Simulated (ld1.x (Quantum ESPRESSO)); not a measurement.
Scattering properties, TM potential for dysprosium (Dy)

- Element: dysprosium (Dy)
- Generator: ld1.x (Quantum ESPRESSO) 7.5
- Type: norm-conserving Troullier–Martins (Kleinman–Bylander form)
- Functional: LDA (PZ)
- Relativity: scalar-relativistic
- Frozen core: [Kr] 4d10
- Valence charge: 20
- Reference configuration: 4f10 5s2 5p6 5d0 6s2 6p0
- Partial waves: 5p (bound): rc 1.70 bohr; 5d (bound, empty): rc 0.60 bohr; 4f (bound): rc 1.05 bohr; 5s (bound): rc 1.25 bohr
- Local potential: the s channel
- Core correction: Bessel-smoothed model core inside 0.35 bohr

Occupied shells without a wave of their own: 6s. They enter only through the test configuration that unscreens the potential, and ld1.x also counts them in the model core charge.

The phase is arctan(r·u′/u) with u = r·R(r), unwrapped; energies in Ry, scanned from -6 to 5 Ry. A pole is an energy at which the radial function vanishes at the test radius. The pseudo phase is shifted by a multiple of π to meet the all-electron one at the reference energy, and phase errors are pseudo minus all-electron; the curves can meet again beyond the range given. Levels narrower than the energy grid can be missing from the lists of poles.

| channel | radius (bohr) | reference energy (Ry) | poles, all-electron | poles, pseudo | unbroken range about the reference energy with phases within 0.05 rad | phase error 1 Ry above the reference energy (rad) |
| --- | --- | --- | --- | --- | --- | --- |
| s | 1.85 | -3.61 | -2.26 | -2.27 | below 3.0 | -0.001 |
| p | 1.85 | -1.87 | 0.37 | 0.34 | the whole range | -0.001 |
| d | 1.85 | -0.10 | 4.42 | -5.08, 4.69 | above -4.8 | +0.008 |
| f | 1.85 | -0.24 | 0.04 | 0.04 | below 2.5 | +0.008 |

Note: ghost state, extra bound levels that the all-electron valence spectrum of the same l lacks: d at -69.5 eV. A true bound ghost makes a file unfit for plane-wave use. ld1.x takes every shell without a wave as core, so the model core holds the 6s electrons as well and exchange and correlation see them twice. This cancels in the reference configuration, but the file is broken for other ones, and its errors say nothing about a proper core correction. The 5d radius (0.60 bohr) lies inside the outermost node of the all-electron wave (0.76 bohr), which a nodeless pseudo-wave cannot match soundly.

Phases in the d channel:

```json
{"E (Ry)": "-6.00", "all-electron": "1.334", "pseudo": "4.458"}
{"E (Ry)": "-5.48", "all-electron": "1.321", "pseudo": "4.419"}
{"E (Ry)": "-4.96", "all-electron": "1.305", "pseudo": "1.391"}
{"E (Ry)": "-4.44", "all-electron": "1.287", "pseudo": "1.310"}
{"E (Ry)": "-3.92", "all-electron": "1.265", "pseudo": "1.278"}
{"E (Ry)": "-3.40", "all-electron": "1.237", "pseudo": "1.246"}
{"E (Ry)": "-2.88", "all-electron": "1.201", "pseudo": "1.208"}
{"E (Ry)": "-2.36", "all-electron": "1.153", "pseudo": "1.159"}
{"E (Ry)": "-1.84", "all-electron": "1.083", "pseudo": "1.088"}
{"E (Ry)": "-1.32", "all-electron": "0.978", "pseudo": "0.982"}
{"E (Ry)": "-0.80", "all-electron": "0.801", "pseudo": "0.803"}
{"E (Ry)": "-0.28", "all-electron": "0.471", "pseudo": "0.471"}
{"E (Ry)": "0.24", "all-electron": "-0.104", "pseudo": "-0.102"}
{"E (Ry)": "0.76", "all-electron": "-0.703", "pseudo": "-0.696"}
{"E (Ry)": "1.28", "all-electron": "-1.060", "pseudo": "-1.050"}
{"E (Ry)": "1.80", "all-electron": "-1.251", "pseudo": "-1.241"}
{"E (Ry)": "2.32", "all-electron": "-1.365", "pseudo": "-1.354"}
{"E (Ry)": "2.84", "all-electron": "-1.440", "pseudo": "-1.428"}
{"E (Ry)": "3.36", "all-electron": "-1.494", "pseudo": "-1.481"}
{"E (Ry)": "3.88", "all-electron": "-1.536", "pseudo": "-1.522"}
{"E (Ry)": "4.40", "all-electron": "-1.570", "pseudo": "-1.555"}
{"E (Ry)": "4.92", "all-electron": "-1.599", "pseudo": "-1.582"}
```

Timing: the run behind this took 8.9 s of wall time on one thread (processor not recorded).
